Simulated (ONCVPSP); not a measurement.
## Configuration tests for osmium (ONCV)

```
Element                 : osmium
Generator               : ONCVPSP 4.0.1
Type                    : optimised norm-conserving Vanderbilt (ONCV)
Functional              : PBE
Relativity              : scalar-relativistic
Frozen core             : [Xe] 4f14
Valence charge          : 8
Reference configuration : 5d6 6s1.75 6p0.25
Partial waves           : 6s: rc 2.50 bohr, ncon 4, nbas 8, qcut 2.2 1/bohr, 2 projectors, debl 0.8 Ha; 6p: rc 2.90 bohr, ncon 5, nbas 9, qcut 2.5 1/bohr, 3 projectors, debl 0.9 Ha; 5d: rc 2.40 bohr, ncon 4, nbas 8, qcut 7.2 1/bohr, 2 projectors, debl 2.6 Ha
Local potential         : polynomial inside 2.00 bohr (lpopt 5, dvloc0 4 Ha)
Core correction         : Teter function fitted to the true core (icmod 2), fcfact 0.55
```

Energies are relative to the spin-unpolarised reference configuration 5d6 6s1.75 6p0.25; without spin polarisation the order of configurations can differ from experiment. Not all tests gave a result: 1 of 4 tests not solved or not reliable.

```json
{"valence configuration": "5d6 6s2 6p0", "charge": "0", "ΔE all-electron (eV)": "-1.229", "error AE − PS (meV)": "+0.3"}
{"valence configuration": "5d6 6s1 6p0", "charge": "+1", "ΔE all-electron (eV)": "8.349", "error AE − PS (meV)": "-4.7"}
{"valence configuration": "5d6 6s0 6p2", "charge": "0", "ΔE all-electron (eV)": "9.226", "error AE − PS (meV)": "-8.6"}
```

Levels in the configuration 5d6 6s2 6p0:

```tsv
level	all-electron (eV)	pseudo (eV)
5d	-6.255	-6.254
6s	-6.147	-6.147
```

Note: ghosts flagged at negative energy: p at -37.1 eV; GHOST(+) flagged for s at 79.9 eV. A true bound ghost makes a file unfit for plane-wave use.

Time and hardware: the ONCVPSP run behind this took 8.9 s (wall time) on one thread (processor not recorded).
